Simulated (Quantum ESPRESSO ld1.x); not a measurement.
Question: Coulomb parameter of the 4f shell of the promethium ion Pm2+ in the model configuration [Xe] 4f3.5 6p1.5, as a second difference U = [E(n + 0.25) + E(n - 0.25) - 2 E(n)] / (0.25)^2 with all orbitals relaxed. "Bare": the charge of the atom changes with n. "Screened": the 6p shell takes up the change at fixed total charge, which measures U(4f,4f) + U(6p,6p) - 2 U(4f,6p). Method: scalar-relativistic Kohn-Sham, LDA (Slater exchange, VWN5 correlation), spin-unpolarised, spherical densities, point nucleus; computed with ld1.x of Quantum ESPRESSO 7.5. Estimate both.

Answer: U(bare) = 17.673 eV, U(screened by 6p) = 8.979 eV, against the Slater integral F0(4f,4f) = 27.819 eV with frozen orbitals.

Timing: 5 timed runs behind this took 1.1 to 1.4 s of wall time each (median 1.2 s), on one thread of Intel Xeon at 2.6 GHz (where recorded). Some hosts were shared with other jobs.
